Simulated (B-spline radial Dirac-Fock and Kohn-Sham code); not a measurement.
# Electron momentum distribution of Pu⁷⁷⁺: Compton profiles

System: the Pu⁷⁷⁺ ion, configuration [Ne] 3s2 3p5.

Method: the impulse approximation on Dirac-Fock densities. Computed with an atomic code on a B-spline grid. pz is in atomic units of momentum; subshell profiles are per electron, for a selection of subshells; open shells are spread over both j values by their weights.

```
 pz   J total   J 2s1/2   J 2p3/2   J 3p3/2
  0    0.4127    0.0255    0.0146    0.0333
0.8    0.4117    0.0254    0.0146    0.0333
  1    0.4111    0.0254    0.0146    0.0333
1.2    0.4105    0.0254    0.0146    0.0333
1.4    0.4097    0.0253    0.0146    0.0333
1.6    0.4088    0.0253    0.0146    0.0333
1.8    0.4077    0.0252    0.0146    0.0332
  2    0.4066    0.0252    0.0146    0.0332
2.5    0.4032    0.0250    0.0146    0.0332
  3    0.3991    0.0248    0.0146    0.0331
  4    0.3887    0.0244    0.0146    0.0328
  5    0.3756    0.0238    0.0146    0.0323
  7    0.3426    0.0223    0.0145    0.0301
 10    0.2831    0.0195    0.0143    0.0240
 15    0.1907    0.0141    0.0135    0.0115
 20    0.1324   0.00908    0.0119   0.00413
 30   0.07835   0.00295   0.00773   0.00179
 40   0.04802  0.000981   0.00425   0.00151
 60   0.01886  0.000620   0.00109  0.000466
100  0.004824  0.000356  8.84e-05  3.59e-05
```

J(0) = 0.4127. The 3p3/2 subshell gives the largest part, 27 %.

Mean momentum ⟨p⟩ by subshell (a.u.): 1s1/2 116, 2s1/2 41.7, 2p1/2 53.8, 2p3/2 42.9, 3s1/2 22.3, 3p1/2 26.3, 3p3/2 23.1.
